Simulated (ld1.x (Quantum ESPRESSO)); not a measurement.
## Building the TM potential for Lr (PBE, scalar-relativistic).

Input for ld1.x (Quantum ESPRESSO) 7.5:

```
&input
   title='Lr', zed=103., rel=1, dft='PBE', iswitch=3,
   config='[Rn] 5f14 6d0 7s1.75 7p1.25',
   nld=4, rlderiv=2.35, eminld=-7.0, emaxld=5.0, deld=0.02
 /
 &inputp
   pseudotype=2, tm=.true., lloc=-2, rcloc=1.85,
   nlcc=.false.,
   file_pseudopw='Lr.UPF', file_wfcaegen='ae.wfc', file_wfcncgen='nc.wfc', file_beta='beta', file_chi='chi'
 /
4
6S  1  0   2.00   0.00  1.35  1.35  0.0
6P  2  1   6.00   0.00  1.35  1.35  0.0
6D  3  2   0.00   0.00  2.15  2.15  0.0
5F  4  3  14.00   0.00  0.30  0.30  0.0
 &test
   configts(1)='5f14 6s2 6p6 6d0 7s1.75 7p1.25'
 /
```

Command:

```bash
ld1.x < Lr.in > Lr.out
```

Resulting log (shortened: banner, matrices, multipoles, cross overlaps and the repeated all-electron block are left out):

```
[... start of the log left out ...]

      Wfc   6P  rcut= 1.337  Using Troullier-Martins method

      Wfc   6D  rcut= 2.150  Using Troullier-Martins method

      Wfc   5F  rcut= 0.298  Using Troullier-Martins method

       Warning: n=4, l=3 expected 0 nodes, found 1
       Setting wfc to zero for this iteration
       (This warning will only be printed once per wavefunction)

       Warning: n=2, l=0 expected 1 nodes, found 2
       Setting wfc to zero for this iteration
       (This warning will only be printed once per wavefunction)

     ------------------- End of pseudopotential generation -------------------

     Computing logarithmic derivative in   2.36089

       Warning: n=1, l=0 expected 0 nodes, found 1
       Setting wfc to zero for this iteration
       (This warning will only be printed once per wavefunction)

       Warning: n=2, l=1 expected 0 nodes, found 1
       Setting wfc to zero for this iteration
       (This warning will only be printed once per wavefunction)

     [... 2 repeated lines left out ...]
       (This warning will only be printed once per wavefunction)

 %%%%%%%%%%%%%%%%%%%%%%%%%%%%%%%%%%%%%%%%%%%%%%%%%%%%%%%%%%%%%%%%%%%%%%%%%%%%%%
     Error in routine run_pseudo (1):
     Errors in PS-KS equation
 %%%%%%%%%%%%%%%%%%%%%%%%%%%%%%%%%%%%%%%%%%%%%%%%%%%%%%%%%%%%%%%%%%%%%%%%%%%%%%

     stopping ...
```

The run stopped because the pseudo-atom solver did not find the valence states with the expected number of nodes, which is the usual sign of a ghost state.

The run took about 0.77 s on one core of a shared server CPU.
